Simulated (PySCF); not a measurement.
Compound: imidazo[1,2-a]pyridine, C₇H₆N₂.
Geometry (GFN2-xTB, Å), atoms numbered from 1 in this order:
```
atom  x, y, z in Å
C1     2.0421   -0.4544    0.0675
C2     1.7663    0.8868   -0.2756
C3     0.4809    1.3248   -0.3573
N4    -0.5333    0.4644   -0.1083
C5    -1.8820    0.6269   -0.1173
C6    -2.4105   -0.5990    0.2120
N7    -1.4432   -1.5089    0.4242
C8    -0.3021   -0.8725    0.2323
C9     1.0214   -1.3269    0.3191
H10    3.0687   -0.7795    0.1278
H11    2.5757    1.5702   -0.4744
H12    0.2130    2.3389   -0.6146
H13   -2.3491    1.5624   -0.3470
H14   -3.4441   -0.8683    0.3061
H15    1.1918   -2.3569    0.5836
```

The closed-shell ground state was solved at several levels (PySCF, density fitting, gas phase, non-relativistic).

| level | basis functions | total energy (Eh) | HOMO (eV) | LUMO (eV) | gap (eV) | dipole (D) |
| --- | --- | --- | --- | --- | --- | --- |
| PBE0/pcSseg-1 | 183 | -379.3643 | -6.21 | -1.05 | 5.16 | 3.37 |
| PBE0/def2-SVPD | 228 | -379.1583 | -6.22 | -1.09 | 5.13 | 3.32 |

Q: Estimate the row for wB97X-D/def2-SVPD, a basis of 228 functions; the other rows only guide the guess.

A: Total energy -379.4563 Eh, HOMO -7.90 eV, LUMO 0.60 eV, gap 8.50 eV, dipole 3.42 D.

Q: Over all these levels, which gives the widest orbital gap and which the narrowest?

A: wB97X-D/def2-SVPD (range-separated hybrid) has the widest, 8.50 eV, and PBE0/def2-SVPD (global hybrid, 25 % exact exchange) the narrowest, 5.13 eV. The two share the basis. From the narrowest to the widest the HOMO moves by -1.68 eV and the LUMO by +1.69 eV.

Q: How far do the dipole and the HOMO energy spread over the levels?

A: The dipole runs from 3.32 to 3.42 D (mean 3.37 D) and the HOMO from -7.90 to -6.21 eV.

wB97X-D is run here without its empirical dispersion term; that term would change no orbital, density or response property at a fixed geometry.

Wall times with 15 atoms in the input: PBE0/pcSseg-1 NMR shielding, 21 s on one thread of Arm Neoverse V2; TDDFT PBE0/def2-SVPD, 33 s on one thread of Arm Neoverse V2; TDDFT wB97X-D/def2-SVPD, 69 s on one thread (processor not recorded). The times give a sense of scale, and aren't a controlled comparison. Some hosts were shared, so the times are rough.
